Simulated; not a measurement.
Relaxation path of Ge2H3O2 (drawn as [OH][Ge]1[O][GeH2]1). Level of theory: PBE0/def2-TZVP, unrestricted as run.

SMILES: [Ge]1([O][GeH2]1)[OH]
```xyz
7

O      2.1616     0.3821     0.3685
O     -0.6145     0.3396     1.2687
Ge    -1.1521    -0.1717    -0.3574
Ge     0.8195    -0.6673     0.9139
H      2.1890     0.2603    -0.6139
H     -1.0663     1.0204    -1.3445
H     -2.3372    -1.1634    -0.2353
```
Charge 0, spin multiplicity 2.

Energy above the end point at the optimiser's evaluations (trial steps that it rejected included):

| evaluation | kcal/mol |
|---|---|
| 1 | 23.87 |
| 2 | 18.82 |
| 3 | 16.46 |
| 4 | 14.25 |
| 5 | 9.91 |
| 6 | 7.22 |
| 7 | 8.70 |
| 8 | 5.18 |
| 9 | 4.11 |
| 10 | 2.41 |
| 11 | 0.84 |
| 12 | 0.40 |
| 13 | 0.06 |
| 14 | 0.16 |
| 15 | 0.02 |
| 16 | 0.00 |
| 17 | 0.00 |
| 18 | 0.00 |
| 19 | 0.00 |

Distances along the way (Å):

```csv
evaluation,Ge3–Ge4
1,2.40
4,2.65
8,3.13
11,3.29
15,3.23
19,3.24
```

Outcome: it rearranges (lost Ge3–Ge4); minimum (C1). <S²> = 0.75.
